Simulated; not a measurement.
Species: C₂H₃NS, charge 0, singlet. C2H3NS (SMILES S1CN=C1).
B3LYP-D3(BJ)/def2-TZVP minimum from the program:
```xyz
7

C      0.9904     0.0680    -0.4450
N      0.1587     0.7469    -1.1409
C     -1.0081     0.4567    -0.3113
S      0.0090    -0.5956     0.8625
H      2.0520    -0.0626    -0.6264
H     -1.4255     1.3357     0.1760
H     -1.7754    -0.1191    -0.8250
```

Atomisation energy term by term, kcal/mol (programs: the program). UHF or UKS for unpaired electrons; spin-orbit terms are left out. Cores are frozen in correlated methods. Rows without X2C or -DK are non-relativistic. CBS(X,Y): correlation extrapolated as X^-3, Hartree-Fock from the larger set. A bracket is a step between two methods taken in the basis named. 'core' is core correlation in cc-pwCVTZ (1s frozen past Ne), 'X2C' scalar relativity in cc-pVTZ-DK, both at CCSD(T). Where a partner has so few electrons that a lower coupled-cluster level is exact, that level stands in.

```json
[
 {"term": "Hartree-Fock", "basis": "cc-pV(Q+d)Z", "kcal/mol": "426.15"},
 {"term": "CCSD correlation", "basis": "CBS(cc-pV(T+d)Z,cc-pV(Q+d)Z)", "kcal/mol": "203.51"},
 {"term": "(T)", "basis": "CBS(cc-pV(T+d)Z,cc-pV(Q+d)Z)", "kcal/mol": "18.49"},
 {"term": "CCSDT(Q) - CCSD(T)", "basis": "cc-pV(D+d)Z", "kcal/mol": "0.92"},
 {"term": "core correlation", "basis": "cc-pwCVTZ", "kcal/mol": "3.04"},
 {"term": "scalar relativity", "basis": "X2C, cc-pVTZ-DK", "kcal/mol": "-0.80"},
 {"term": "minus zero-point energy", "basis": "B3LYP-D3(BJ)/def2-TZVP, harmonic", "kcal/mol": "-30.48"},
 {"term": "sum: D0", "basis": "", "kcal/mol": "620.8"}
]
```
